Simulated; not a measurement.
Md LXVIII, configuration [Ar] 3d10 4s2 4p4 (the NIST ground configuration). Calculated with a radial shooting solver on a logarithmic mesh with Libxc functionals: scalar-relativistic Kohn-Sham, PBE, spin-polarised, spherical densities, finite nucleus; open shells are filled with parallel spins first (spin-orbit coupling, left out, can overturn this in heavy ions); Fermi nuclear charge, rms radius 5.89 fm (estimated from 0.836 A^(1/3) + 0.57 fm). Some entries of the table are withheld. Estimate them.

| orbital | occ. | eigenvalue (eV) | <r^2> (bohr^2) | r(max) (bohr) |
|---|---|---|---|---|
| 1s up | 1 | -150536.6 | 0.0001987 | 0.006776 |
| 1s down | 1 | -150533.1 | 0.0001987 | 0.006776 |
| 2s up | 1 | -32655.55 | 0.002922 | 0.04152 |
| 2s down | 1 | -32653.60 | 0.002922 | 0.04152 |
| 2p up | 3 | -26985.76 | 0.002762 | 0.03656 |
| 2p down | 3 | -26982.93 | 0.002762 | 0.03656 |
| 3s up | 1 | -11464.96 | 0.01827 | 0.1175 |
| 3s down | 1 | -11462.10 | 0.01826 | 0.1175 |
| 3p up | 3 | (1) | 0.02015 | 0.1223 |
| 3p down | 3 | (2) | 0.02014 | 0.1223 |
| 3d up | 5 | -8787.690 | 0.01669 | 0.1000 |
| 3d down | 5 | -8784.707 | 0.01668 | 0.1000 |
| 4s up | 1 | -5574.217 | 0.07076 | 0.2483 |
| 4s down | 1 | -5560.552 | 0.07073 | 0.2481 |
| 4p up | 3 | -4993.385 | 0.07976 | 0.2641 |
| 4p down | 1 | -4979.525 | 0.07980 | 0.2640 |

Answer. 
(1) 3p up eigenvalue (eV): -9902.518
(2) 3p down eigenvalue (eV): -9899.328

Run time: the run behind this took 0.16 s on one thread (processor not recorded).
